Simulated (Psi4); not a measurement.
HS$_{2}$, doublet, at a GFN2-xTB geometry.

Psi4 was given this input:
```
memory 2 GB

molecule mol {
0 2
  S     0.910678   -0.451848   -0.020820
  S    -0.805737    0.486376    0.019108
  H    -1.679054   -0.552451    0.027386
}

set basis cc-pvdz
set reference uhf
set stability_analysis check
set scf_type pk

energy('scf')
print_variables()
```

### Question
What does this run give for the total energy, dipole moment, number of basis functions, <S^2>?

### Answer

```json
{
 "total_energy": "-795.6321 Eh",
 "dipole_moment": "1.39 D",
 "number_of_basis_functions": "41",
 "<S^2>": "0.762"
}
```

These values belong to the state on which the SCF converged, which isn't shown to be the lowest.
